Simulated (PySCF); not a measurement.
Static polarisabilities and like-pair C6 coefficients by linear response at CAM-B3LYP/def2-SVPD (PySCF, frozen core in the response, non-relativistic, gas phase), PBE0-D3(BJ)/def2-SVP geometries, one conformer each; atomic units unless stated.

| label | species | α | C6 |
| --- | --- | --- | --- |
| P | `C=CC1=CC=CC=N1` | 91.3 | 2933 |
| Q | `c1(Cl)ccc(C([O-])=O)cc1` | 109.7 | 4389 |
| R | `Clc1c(cccc1)C(=O)[O-]` | 109.0 | 4355 |
| S | `C=C/C=C/C=C/C#N` | 118.1 | 3732 |
| T | `C=CC1=C(CC#N)C1` | 89.8 | 2952 |
| U | `C=C/C=C/C=C\C#N` | 112.5 | 3548 |

Estimate the unlike-pair coefficients by the rule C6(AB) = 2·C6(AA)·C6(BB) / [C6(AA)·αB/αA + C6(BB)·αA/αB], and compare with the geometric mean, for PQ, PS, PT, QS, QU, RT, RU and TU.

| pair | combination rule | geometric mean | ratio |
| --- | --- | --- | --- |
| PQ | 3588 | 3588 | 1.000 |
| PS | 3278 | 3309 | 0.991 |
| PT | 2942 | 2943 | 1.000 |
| QS | 4000 | 4047 | 0.988 |
| QU | 3912 | 3946 | 0.991 |
| RT | 3586 | 3586 | 1.000 |
| RU | 3895 | 3931 | 0.991 |
| TU | 3207 | 3236 | 0.991 |

The rule is exact for one-pole polarisabilities and never exceeds the geometric mean; the two meet where both partners have the same effective excitation energy. These unlike-pair values are estimates, not computed integrals.

Timing: 6 timed runs behind this (TDDFT CAM-B3LYP/def2-SVPD; inputs of 14 to 15 atoms) needed 24 s to 2.4 min of wall time each (median 80 s), on one thread of Arm Neoverse N1 or Arm Neoverse V1 (where recorded). Some hosts were shared with other jobs.
